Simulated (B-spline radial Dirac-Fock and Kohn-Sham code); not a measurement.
# Core and valence levels of Es⁺

System: the Es⁺ ion in the configuration [Rn] 5f11 6d1 (an excited configuration); nuclear rms radius 5.8505 fm (A = 252).

Method: multi-electron Dirac-Fock with separately optimised hole states, Breit and Lamb-shift corrections added in first order. Computed with a radial finite-basis atomic code. Electron correlation is not included. Energies are counted from the vacuum level. Subshells whose hole state is unreliable or did not converge are left out.

All terms are in eV, carry their sign (relaxation lowers the binding energy) and add up to the binding energy; ⟨r⟩ is the mean radius of the orbital in the initial state.

```
subshell  −ε (Koopmans)  relaxation    Breit      QED  binding energy  ⟨r⟩ (bohr)
      1s       139473.9     -115.10  -622.24  -333.73        138402.9       0.012
      2s        27011.0      -70.25   -80.40   -58.05         26802.3       0.050
   2p1/2        26091.3      -76.65  -133.30    -6.81         25874.5       0.040
   2p3/2        20536.6      -68.95   -66.64    -8.09         20393.0       0.052
      3s         7070.6      -41.80   -16.46   -13.62          6998.7       0.131
   3p1/2         6650.1      -43.62   -27.61    -2.03          6576.8       0.123
   3p3/2         5334.0      -39.33   -12.90    -2.26          5279.5       0.143
   3d3/2         4683.6      -43.36   -11.87     0.86          4629.2       0.123
   3d5/2         4430.5      -42.01    -7.89     0.26          4380.8       0.129
      4s         1928.3      -21.78    -3.98    -3.73          1898.8       0.284
   4p1/2         1732.9      -22.04    -6.78    -0.48          1703.6       0.281
   4p3/2         1373.2      -19.75    -2.71    -0.57          1350.1       0.318
   4d3/2         1065.4      -20.20    -2.14     0.25          1043.3       0.312
   4d5/2         1000.8      -19.56    -1.15     0.10           980.2       0.323
      5s          461.5      -10.52    -0.96    -0.98           449.1       0.583
   5p1/2          379.5      -10.16    -1.58    -0.11           367.6       0.602
   5p3/2          288.0       -8.72    -0.53    -0.13           278.6       0.679
   5d3/2          165.5       -7.73    -0.31     0.06           157.5       0.747
   5d5/2          151.5       -7.28    -0.10     0.03           144.1       0.775
      5f          17.21       -4.30     0.10     0.03           13.03       1.156
      6s          74.84       -2.86    -0.18    -0.20           71.59       1.304
   6p1/2          48.41       -2.42    -0.25    -0.02           45.71       1.441
   6p3/2          33.14       -1.64    -0.06    -0.02           31.42       1.716
      6d           8.54       -0.14     0.00     0.00            8.40       3.322
```

For the deepest level, K (1s), the Breit terms make up -0.450 % of the binding energy, QED -0.241 % and orbital relaxation -0.083 %.

Spin-orbit splittings: 2p 5481.6 eV, 3p 1297.3 eV, 3d 248.4 eV, 4p 353.5 eV, 4d 63.13 eV, 5p 88.97 eV, 5d 13.40 eV.
